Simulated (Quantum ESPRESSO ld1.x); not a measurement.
Lr3+, 100 electrons, occupied as [Rn] 5f14. Calculated with ld1.x of Quantum ESPRESSO 7.5: Dirac Kohn-Sham, LDA (Slater exchange, Perdew-Zunger correlation), spin-unpolarised, spherical densities, point nucleus.

Spin-orbit splittings of the eigenvalues, e(l+1/2) - e(l-1/2), with zeta = 2 splitting/(2l+1) and mean radii in bohr:

shell  occ.  splitting (eV)  zeta (eV)  <r> j=l-1/2  <r> j=l+1/2
2p        6            6839       4559      0.03732      0.04919
3p        6            1622       1081       0.1149       0.1361
3d       10           303.3      121.3       0.1165       0.1226
4p        6           446.4      297.6       0.2620       0.3021
4d       10           77.55      31.02       0.2949       0.3061
4f       14           21.93      6.264       0.2874       0.2927
5p        6           119.3      79.57       0.5493       0.6330
5d       10           17.40      6.958       0.6868       0.7149
5f       14           2.676     0.7644       0.9698        1.002
6p        6           18.88      12.59        1.295        1.560
6d        0           1.271     0.5086        2.175        2.281

Timing: the calculation behind this took 1.2 s on one thread (processor not recorded).
